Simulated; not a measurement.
`FC1([SeH])C[SiH2]1` + `FC1BO1` → `[SeH]C1BO1` + `FC1(F)C[SiH2]1` at 500 K and 1 bar (redistribution).

Program: an electronic-structure code. Geometries: PBE0-D4/def2-TZVP. ΔE: electronic, gas phase. CBS: MP2 limit from def2 TZ/QZ plus the TZ coupled-cluster correction, frozen cores. For Se outer-core shells are correlated without core-valence functions, which leaves a few kJ/mol of doubt a bond. Scalar relativity is left out up to krypton. Each species was taken in one conformer, which may not be the lowest.

```json
{"species": "`FC1([SeH])C[SiH2]1`", "CCSD(T)/CBS energy (Eh)": "-2868.62362", "H − E (kJ/mol)": "203.8", "S (J/(mol·K))": "409.8"}
{"species": "`FC1BO1`", "CCSD(T)/CBS energy (Eh)": "-238.98850", "H − E (kJ/mol)": "118.6", "S (J/(mol·K))": "302.5"}
{"species": "`[SeH]C1BO1`", "CCSD(T)/CBS energy (Eh)": "-2540.50305", "H − E (kJ/mol)": "139.2", "S (J/(mol·K))": "347.5"}
{"species": "`FC1(F)C[SiH2]1`", "CCSD(T)/CBS energy (Eh)": "-567.10722", "H − E (kJ/mol)": "181.8", "S (J/(mol·K))": "369.5"}
```

H − E and S are ideal-gas, rigid-rotor, harmonic terms from PBE0-D4/def2-TZVP, for one conformer and one mirror image of each species. 1 Eh = 2625.50 kJ/mol, R = 8.31446 J/(mol·K).

Q: By hand: ΔE, ΔH, ΔS and ΔG.

A: ΔE = (-2540.50305) + (-567.10722) − (-2868.62362) − (-238.98850) = 0.00185 Eh = 4.9 kJ/mol. Δ(H − E) = 139.2 + 181.8 − 203.8 − 118.6 = -1.4, so ΔH = 3.5 kJ/mol. ΔS = 347.5 + 369.5 − 409.8 − 302.5 = 4.7 J/(mol·K). ΔG = 3.5 − 500 × (4.7)/1000 = 1.1 kJ/mol.

Q: By hand: the equilibrium constant, and the temperature at which ΔG would vanish if ΔH and ΔS stayed fixed.

A: log₁₀ K = −ΔG/(RT ln 10) = -0.1. ΔG = 0 at ΔH/ΔS = 745 K, though so small a ΔH makes that figure unsure.

TΔS isn't small against ΔH here. The sign of ΔG lies within the doubt. A doubt of 5 kJ/mol in ΔE shifts log₁₀ K by 0.5 here. Other conformers and mirror images would add mixing entropy, several J/(mol·K) or more a flexible species. These are equilibria of isolated gas molecules and say nothing of rates. Largest T1 diagnostic: 0.016 (customary marks: 0.02 for closed shells, 0.045 for open ones).

Wall times of runs on species here (6 to 10 atoms): PBE0-D4/def2-TZVP relaxation (4 runs), 15 to 39 s each; PBE0-D4/def2-TZVP vibrational analysis (4 runs), 50 s to 3.4 min each. They ran on 2 to 4 threads of Arm Neoverse V1 or Arm Neoverse V2 (where recorded). Some hosts were shared with other jobs. The program was a development build.
